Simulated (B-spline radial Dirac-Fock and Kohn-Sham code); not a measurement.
Relativistic shifts of the levels of Hs⁷⁴⁺

System: hassium as Hs⁷⁴⁺, configuration [Ar] 3d10 4s2 4p4 (predicted ground configuration).

Both columns are ΔSCF binding energies of the configuration average from a radial atomic solver: non-relativistic Hartree-Fock with a point nucleus, and Dirac-Fock with a finite nucleus and the Coulomb interaction alone, averaged over the two j levels with weights 2j+1.

```
shell  Hartree-Fock (eV)  Dirac-Fock (eV)  shift (eV)  shift (%)
   1s           145899.0         179537.6   +33638.53     +23.06
   2s            30365.5          40087.8    +9722.29     +32.02
   3s            11478.7          14213.0    +2734.28     +23.82
   3d            10533.3          10604.9      +71.54      +0.68
   4s             5861.2           6877.5    +1016.32     +17.34
   4p             5702.3           6150.0     +447.68      +7.85
```

Relativity binds 1s, 2s, 3s, 3d, 4s, 4p more strongly, among those listed most of all 2s in relative terms.

Values without a named source are computed, but for edge energies of neutral atoms, which are taken from tables.
